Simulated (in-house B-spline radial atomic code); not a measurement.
Spin-orbit splittings of orbital energies (j = l + 1/2 less j = l - 1/2) and ratios of mean radii (lower j over upper j) along the 67-electron series, configuration [Kr] 4d10 4f14 5s2 5p5. Computed with an all-electron radial atomic-structure program (B-spline basis): Dirac-Hartree-Fock, average of the configuration, finite nuclei.

For ions that NIST doesn't list, the configuration is carried over from the isoelectronic series.

| ion | Z | splitting of 5p (eV) | radius ratio of 5p | splitting of 4p (eV) | radius ratio of 4p | splitting of 4d (eV) | radius ratio of 4d |
| --- | --- | --- | --- | --- | --- | --- | --- |
| Bk30+ | 97 | 98.639 | 0.9134 | 324.82 | 0.89142 | 59.548 | 0.96878 |
| Cf31+ | 98 | 105.99 | 0.91153 | 345.08 | 0.88892 | 62.966 | 0.96825 |
| Es32+ | 99 | 113.79 | 0.9096 | 366.45 | 0.88636 | 66.532 | 0.9677 |
| Fm33+ | 100 | 122.04 | 0.90761 | 389 | 0.88374 | 70.251 | 0.96714 |
| Md34+ | 101 | 130.79 | 0.90555 | 412.79 | 0.88105 | 74.127 | 0.96658 |
| No35+ | 102 | 140.05 | 0.90343 | 437.88 | 0.87828 | 78.166 | 0.96601 |
| Lr36+ | 103 | 149.86 | 0.90125 | 464.34 | 0.87545 | 82.371 | 0.96542 |
| Rf37+ | 104 | 160.23 | 0.899 | 492.26 | 0.87254 | 86.747 | 0.96483 |
| Db38+ | 105 | 171.22 | 0.89669 | 521.71 | 0.86955 | 91.3 | 0.96423 |
| Sg39+ | 106 | 182.85 | 0.8943 | 552.79 | 0.86648 | 96.033 | 0.96362 |
| Bh40+ | 107 | 195.15 | 0.89183 | 585.57 | 0.86333 | 100.95 | 0.96301 |
| Hs41+ | 108 | ? | ? | ? | ? | ? | ? |
| Mt42+ | 109 | 221.94 | 0.88668 | 656.63 | 0.85677 | 111.37 | 0.96174 |
| Ds43+ | 110 | ? | ? | ? | ? | ? | ? |
| Rg44+ | 111 | ? | ? | ? | ? | ? | ? |
| Cn45+ | 112 | 268.25 | 0.87833 | 778.72 | 0.84622 | 128.52 | 0.95978 |
| Fl47+ | 114 | 303.81 | 0.87232 | 871.93 | 0.83866 | 141.03 | 0.95843 |
| Mc48+ | 115 | 323.18 | 0.86917 | 922.56 | 0.83471 | 147.62 | 0.95775 |
| Lv49+ | 116 | 343.67 | 0.86591 | 976.04 | 0.83065 | 154.45 | 0.95705 |
| Ts50+ | 117 | 365.39 | 0.86255 | 1032.61 | 0.82647 | 161.51 | 0.95635 |
| Og51+ | 118 | 388.41 | 0.85908 | 1092.46 | 0.82215 | 168.82 | 0.95563 |

Task: Fill in the row of Hs41+.

Result: splitting of 5p (eV): 208.17; radius ratio of 5p: 0.88929; splitting of 4p (eV): 620.16; radius ratio of 4p: 0.86009; splitting of 4d (eV): 106.06; radius ratio of 4d: 0.96238.

Task: Fill in the row of Ds43+.

Result: splitting of 5p (eV): 236.51; radius ratio of 5p: 0.88398; splitting of 4p (eV): 695.13; radius ratio of 4p: 0.85335; splitting of 4d (eV): 116.88; radius ratio of 4d: 0.9611.

Task: Fill in the row of Rg44+.

Result: splitting of 5p (eV): 251.93; radius ratio of 5p: 0.8812; splitting of 4p (eV): 735.8; radius ratio of 4p: 0.84983; splitting of 4d (eV): 122.59; radius ratio of 4d: 0.96045.

Task: With what power of Z does the column «splitting of 4d (eV)» change over this range?

Result: A fit of the logarithm of its size against log Z from Z = 97 to 118 has slope 5.31. An unscreened hydrogenic electron would give 4 at low Z; screening makes the apparent power larger near the neutral end, and relativity raises it again at high Z.

Time and hardware: 21 timed runs behind this took 0.82 to 2 s of wall time each (median 1.1 s), on one thread (processor not recorded).
